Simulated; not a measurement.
Program: an electronic-structure code.

input.yaml

```yaml
crystal:
  periodic: [false, false, false]
  atoms:
    - { symbol: Ga, position_ang: [0.005524, 0.028688, 0.036793] }
    - { symbol: Cl, position_ang: [0.00524, 0.322892, 2.244126] }
    - { symbol: H, position_ang: [1.412664, 0.158334, -0.597472] }
    - { symbol: H, position_ang: [-1.41147, 0.077136, -0.58688] }
    - { symbol: F, position_ang: [0.069437, -2.082772, 0.712918] }
    - { symbol: H, position_ang: [0.064605, -1.815777, 1.610214] }
basis:
  gaussian: { orbitals: def2-SVP }
hamiltonian:
  xc: { name: BHLYP }
  dispersion: d4
neb:
  order_check: false
  images: 2
  f_tol: 0.03
  max_iterations: 8
  climbing: true
  final_atoms:
    - { symbol: Ga, position: [0.01449832, -0.32371599, -0.28249931] }
    - { symbol: Cl, position: [0.01883927, -0.06882394, 2.50574327] }
    - { symbol: H, position: [1.419011, 0.22769726, -0.63267909] }
    - { symbol: H, position: [-1.42219843, 0.14417053, -0.62341814] }
    - { symbol: F, position: [0.06489694, -1.99198937, 0.36695263] }
    - { symbol: H, position: [0.0509529, -1.2988375, 2.08559964] }
  initial_path: idpp
```

Launched with:

```bash
$ dft run input.yaml --threads 1 --pin off --max-ram 2048MiB --backend cpu --events-out ev --progress --plain --runs-dir out
```

Problem. What happens when this is run?

Solution. The input was rejected before any iteration.

```
Error: 6 input errors — fix all and re-run
  1. invalid value for `neb.final_atoms`: atom 0 takes position alone, and under basis.gaussian position_ang alone
  2. invalid value for `neb.final_atoms`: atom 1 takes position alone, and under basis.gaussian position_ang alone
  3. invalid value for `neb.final_atoms`: atom 2 takes position alone, and under basis.gaussian position_ang alone
  4. invalid value for `neb.final_atoms`: atom 3 takes position alone, and under basis.gaussian position_ang alone
  5. invalid value for `neb.final_atoms`: atom 4 takes position alone, and under basis.gaussian position_ang alone
  6. invalid value for `neb.final_atoms`: atom 5 takes position alone, and under basis.gaussian position_ang alone
```

Timing: the BHLYP-D4/def2-SVP path search behind this (6 atoms in its input) lasted 0.03 s of wall time on one thread of Arm Neoverse V1. The host was shared, and the program was a development build.
